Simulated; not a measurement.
Reaction (hydrogen abstraction from the Sn–H bond): `C=[CH][SnH2][Cl]` + `[CH3]`• → `C=[CH][SnH][Cl]`• + CH₄

Computed with an electronic-structure code on PBE0-D4/def2-TZVP structures; ΔE is electronic, products minus reactants. CCSD(T)/CBS is the MP2 limit (def2-TZVPP, def2-QZVPP) plus CCSD(T) − MP2 in def2-TZVPP, frozen cores. This one scheme is used for every species. DFT in def2-TZVPP. HSE06 is defined as in plane-wave codes. Open shells (•) are unrestricted, without spin–orbit coupling. Elements past krypton have def2 core potentials. For Sn outer-core shells are correlated without core-valence functions, which leaves a few kJ/mol of doubt a bond. Each species was taken in one conformer, which may not be the lowest.

(1) Is it downhill or uphill in electronic energy at CCSD(T)/CBS, and by how much? (Estimate.)

(2) What do these levels give: LDA (SPW92), r2SCAN-D4, r2SCAN0-D4, HSE06-D4, CCSD(T)/def2-SVP, HF/def2-QZVPP? (Best estimate.)

Largest T1 diagnostic among the species: 0.019.

Answers

(1) Computed: Downhill: ΔE = -33.7 kcal/mol.

(2) The program gave: LDA (SPW92) -42.9, r2SCAN-D4 -34.9, r2SCAN0-D4 -33.7, HSE06-D4 -36.4, CCSD(T)/def2-SVP -34.6, HF/def2-QZVPP -25.8 kcal/mol.

At CCSD(T), def2-SVP lies −0.9 kcal/mol from the extrapolated value and def2-TZVPP +0.3 kcal/mol. From PBE to PBE0 (25 % exact exchange), in def2-TZVPP and without D4, ΔE moves by +2.8 kcal/mol.

Wall times of runs on species here (4 to 9 atoms): HSE06-D4/def2-TZVPP single point, 0.45 s on 2 threads; PBE0-D4/def2-TZVP vibrational analysis (4 runs), 1.7 to 96 s each on 2 to 4 threads. They ran on Arm Neoverse V2 or Intel Xeon Platinum 8488C (where recorded). Some hosts were shared with other jobs. The program was a development build.
